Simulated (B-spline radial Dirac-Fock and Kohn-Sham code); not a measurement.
# Scattering functions of Np¹⁷⁺

System: neptunium as Np¹⁷⁺, [Xe] 4f14 5d8.

Input of the calculation (task.json; shells as n, l, electrons):

```json
{"items": [{
  "Z": 93,
  "q": 17,
  "cfg": [[1, 0, 2], [2, 0, 2], [2, 1, 6], [3, 0, 2], [3, 1, 6], [3, 2, 10], [4, 0, 2], [4, 1, 6], [4, 2, 10], [4, 3, 14], [5, 0, 2], [5, 1, 6], [5, 2, 8]],
  "A": 237,
  "rrms": 5.7436,
  "do": ["scatter"],
  "s": [0.0, 0.1, 0.12, 0.14, 0.17, 0.21, 0.26, 0.32, 0.39, 0.48, 0.58, 0.71, 0.87, 1.06, 1.29, 1.58, 1.93, 2.36, 2.88, 3.52, 4.3, 5.25, 6.42],
  "pz": [0, 0.1, 0.2, 0.3, 0.4, 0.5, 0.6, 0.8, 1.0, 1.2, 1.4, 1.6, 1.8, 2.0, 2.5, 3.0, 4.0, 5.0, 7.0, 10.0, 15.0, 20.0, 30.0, 40.0, 60.0, 100.0],
  "hv_scatter": [1000, 2000, 5000, 8047.8, 10000, 17479.3, 30000, 50000]
}]}
```

Run with: `python xray_run.py task.json out`

These are calculated numbers from a radial atomic solver; the model is configuration-average Dirac-Fock orbitals. f₀ is the Fourier transform of the spherical electron density, S the Waller-Hartree incoherent function, and s = sin θ/λ.

```csv
s (Å⁻¹),f₀,S
0,76.000,0.000
0.1,74.921,0.893
0.12,74.456,1.270
0.14,73.914,1.702
0.17,72.966,2.443
0.21,71.472,3.574
0.26,69.290,5.150
0.32,66.318,7.175
0.39,62.549,9.586
0.48,57.556,12.632
0.58,52.217,15.887
0.71,46.061,19.931
0.87,39.913,24.560
1.06,34.254,29.335
1.29,28.847,34.018
1.58,23.414,38.802
1.93,18.698,43.733
2.36,15.260,48.964
2.88,12.897,54.111
3.52,10.600,58.672
4.3,8.113,62.396
5.25,6.091,65.517
6.42,4.886,68.187
```

f₀ starts at the number of electrons, 76, and has fallen to half at s ≈ 0.93 Å⁻¹. The sum of ⟨r²⟩ over the electrons is 14.87 bohr².
